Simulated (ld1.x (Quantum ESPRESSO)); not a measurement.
**strontium: what ld1.x (Quantum ESPRESSO) 7.5 does with a changed input**

Command:

```bash
ld1.x < Sr.in > Sr.out
```

Input:

```
&input
   title='Sr', zed=38., rel=1, dft='PZ', iswitch=3,
   config='[Ne] 4d0 5s2 5p0',
   nld=3, rlderiv=4.60, eminld=-5.0, emaxld=5.0, deld=0.02
 /
 &inputp
   pseudotype=3, lpaw=.true., tm=.true., lloc=-1, rcloc=2.60,
   nlcc=.true., new_core_ps=.true., rcore=1.60,
   which_augfun='BESSEL', rmatch_augfun=1.50,
   file_pseudopw='Sr.UPF', file_wfcaegen='ae.wfc', file_wfcncgen='nc.wfc', file_beta='beta', file_chi='chi', file_wfcusgen='us.wfc'
 /
6
4S  1  0   2.00   0.00  1.75  2.10  0.0
5S  2  0   2.00   0.00  1.75  2.10  0.0
4P  2  1   6.00   0.00  2.50  2.75  0.0
5P  3  1   0.00   0.00  2.50  2.75  0.0
4D  3  2   0.00   0.00  3.15  4.25  0.0
4D  3  2   0.00   3.05  3.15  4.25  0.0
 &test
   configts(1)='4s2 4p6 4d0 5s2 5p0'
 /
```

Output:

```
Program LD1 v.7.5

 %%%%%%%%%%%%%%%%%%%%%%%%%%%%%%%%%%%%%%%%%%%%%%%%%%%%%%%%%%%%%%%%%%%%%%%%%%%%%%
     Error in routine ld1_setup (1):
     all electron wfc corresponding to pseudo-state 4S not found
 %%%%%%%%%%%%%%%%%%%%%%%%%%%%%%%%%%%%%%%%%%%%%%%%%%%%%%%%%%%%%%%%%%%%%%%%%%%%%%

     stopping ...
```

Question: This input was made by a single change from one that runs to its end. What was changed?

Answer: The change: core typed as [Ne] in place of [Kr]. The program refuses the input: "ld1_setup: all electron wfc corresponding to pseudo-state 4S not found".
